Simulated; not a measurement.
Program: an electronic-structure code. Geometries: PBE0-D4/def2-TZVP. ΔE: electronic, gas phase. CBS: MP2 limit from def2 TZ/QZ plus the TZ coupled-cluster correction, frozen cores. DFT in def2-TZVPP. B3LYP here is the variant with VWN-RPA as its local correlation; programs differ in this. HSE06 is defined as in plane-wave codes. One conformer a species, not always the lowest.

`[SiH3][N]([SiH3])[AlH][SH]` + `C[CH2][Al]([F])[F]` → `C[CH2][AlH][SH]` + `[F][Al]([F])[N]([SiH3])[SiH3]`  (redistribution)

| level | ΔE (kJ/mol) | difference from CCSD(T)/CBS |
| --- | --- | --- |
| LDA (SPW92) | 14.2 | 4.0 |
| PBE-D4 | 14.3 | 4.1 |
| revPBE-D4 | 15.3 | 5.1 |
| BLYP-D4 | 15.2 | 5.0 |
| r2SCAN-D4 | 9.3 | -0.9 |
| B97M-V | 10.5 | 0.3 |
| B3LYP-D4 | 13.2 | 3.0 |
| r2SCANh-D4 | 9.2 | -1.0 |
| HSE06-D4 | 12.2 | 2.0 |
| BHLYP-D4 | 11.1 | 0.9 |
| CAM-B3LYP-D4 | 11.6 | 1.4 |
| ωB97M-V | 11.1 | 0.9 |
| B2PLYP | 10.0 | -0.2 |
| PBE-QIDH | 9.8 | -0.4 |
| PBE | 12.4 | 2.2 |
| revPBE | 11.4 | 1.2 |
| BLYP | 11.3 | 1.1 |
| r2SCAN | 8.8 | -1.4 |
| PBE0 | 10.6 | 0.4 |
| B3LYP | 10.0 | -0.2 |
| r2SCANh | 8.6 | -1.6 |
| r2SCAN0 | 8.4 | -1.8 |
| BHLYP | 8.1 | -2.1 |
| CAM-B3LYP | 9.7 | -0.5 |
| LC-ωPBE | 10.1 | -0.1 |
| RPA@PBE/def2-TZVPP | 8.7 | -1.5 |
| HF/def2-SVP | 3.8 | -6.4 |
| CCSD/def2-SVP | 7.0 | -3.2 |
| CCSD(T)/def2-SVP | 7.7 | -2.5 |
| HF/def2-TZVPP | 4.1 | -6.1 |
| MP2/def2-TZVPP | 10.0 | -0.2 |
| SCS-MP2/def2-TZVPP | 8.9 | -1.3 |
| CCSD/def2-TZVPP | 8.3 | -1.9 |
| CCSD(T)/def2-TZVPP | 9.5 | -0.7 |
| HF/def2-QZVPP | 4.3 | -5.9 |
| MP2/def2-QZVPP | 10.5 | 0.3 |
| SCS-MP2/def2-QZVPP | 9.3 | -0.9 |
| HF/CBS(def2) | 4.3 | -5.9 |
| MP2/CBS(def2) | 10.8 | 0.6 |
| CCSD/CBS(def2) | 9.1 | -1.1 |
| CCSD(T)/CBS | 10.2 | 0 |

Largest T1 diagnostic among the species: 0.012.

The D4 term adds +3.2 kJ/mol with B3LYP and +1.7 kJ/mol with PBE0; it sums over pairs of atoms, weighted by their polarisabilities, and B3LYP, whose exchange is more repulsive, gets the larger term. From BLYP to BHLYP (50 % exact exchange), in def2-TZVPP and without D4, ΔE moves by −3.2 kJ/mol. In def2-TZVPP, CCSD(T) changes the Hartree–Fock value by +5.3 kJ/mol (the triples alone add +1.1 kJ/mol) and MP2 changes it by +5.9 kJ/mol.

CCSD(T)/CBS has its own doubt, a few kJ/mol and more with outer-core shells, so smaller differences from it don't rank the levels.

Wall-clock times of runs on species here (10 to 13 atoms): LC-wPBE/def2-TZVPP single point (3 runs), 1.8 to 4 s each on 4 threads; PBE-D4/def2-TZVPP single point (4 runs), 1.6 to 7 s each on 2 to 4 threads; r2SCAN-D4/def2-TZVPP single point (4 runs), 2.7 to 14 s each on 2 to 4 threads; r2SCANh-D4/def2-TZVPP single point (4 runs), 3.1 to 14 s each on 2 to 4 threads; MP2/def2-QZVPP single point (4 runs), 12 to 55 s each on 2 to 4 threads; CCSD(T)/def2-TZVPP single point (4 runs), 89 s to 4.4 min each on 2 to 4 threads. They ran on various AMD EPYC, Arm Neoverse and Intel Xeon processors (where recorded). Some hosts were shared, so the times are rough. The program was a development build.
